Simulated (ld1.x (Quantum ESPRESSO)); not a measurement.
# Which change was made? (Po, TM)

Po, norm-conserving Troullier–Martins (Kleinman–Bylander form), made with ld1.x (Quantum ESPRESSO) 7.5 (LDA (PZ), scalar-relativistic). Core [Xe] 4f14 5d10, reference 6s2 6p3 (charge +1). Waves: 6s (bound): rc 1.55 bohr; 6p (bound): rc 2.10 bohr; 6d channel at -0.1 Ry: rc 1.65 bohr. Local part: all-electron potential smoothed inside 1.20 bohr (lloc = -1). Core correction: Bessel-smoothed model core, default radius (core density twice the valence density).

Cutoffs, loose and tight: the cutoffs (Ry, on a coarse ladder) from which the occupation-weighted sum of valence levels, in a spherical-Bessel basis at the reference potential, stays within 10 and 1 mRy of its value at 400 Ry. They do not see the model core or the augmentation charge, which bear on the density cutoff. Test errors are all-electron minus pseudo excitation energies from the reference, over the configurations 6s2 6p4; 6s2 6p2; 6s2 6p1; 6s0 6p6; 6s1 6p5; 6s2 6p4.3; 6s2 6p0 (two spin-polarised tests are not counted in the largest error); variants that change the core or the reference have their own tests. The largest error is taken over the tests solved by every variant that gives reliable tests at all, those not shown here included: 6s0 6p6; 6s1 6p5; 6s2 6p1; 6s2 6p2; 6s2 6p4; 6s2 6p4.3.

The base gives: outcome: generated; cutoff, loose: 40 Ry; cutoff, tight: 100 Ry; bound ghosts: s, p, d; largest test error (meV): -98.

After one change the result is: outcome: failed: new_paw_hamiltonian: negative rho. Which change was it?
A. local potential the d channel
B. wave 6s (bound): rc 1.55 bohr becomes 6s (bound): rc 1.24 bohr
C. reference 6s2 6p2
D. type PAW; waves now 6s (bound): rcut 1.35, rcutus 1.55 bohr; 6s channel at 2.45 Ry: rcut 1.35, rcutus 1.55 bohr; 6p (bound): rcut 1.85, rcutus 2.10 bohr; 6p channel at 2.75 Ry: rcut 1.85, rcutus 2.10 bohr; 6d channel at -0.1 Ry: rcut 1.45, rcutus 1.65 bohr; 6d channel at 2.15 Ry: rcut 1.45, rcutus 1.65 bohr; local potential all-electron potential smoothed inside 1.30 bohr (lloc = -2); augmentation PSQ, inside the norm-conserving radii

D. The others give: reference 6s2 6p2 → outcome: generated; cutoff, loose: 40 Ry; cutoff, tight: 100 Ry; bound ghosts: s, p, d; largest test error (meV): -172 | wave 6s (bound): rc 1.55 bohr becomes 6s (bound): rc 1.24 bohr → outcome: generated; cutoff, loose: 160 Ry; cutoff, tight: over 300 Ry; bound ghosts: s, p, d; largest test error (meV): -388 | local potential the d channel → outcome: failed: run_pseudo: Errors in PS-KS equation.

Timing: 5 timed runs behind this (2 unconverged or failed) lasted 0.21 to 3.2 s of wall time each (median 2.4 s), on one thread (processor not recorded).
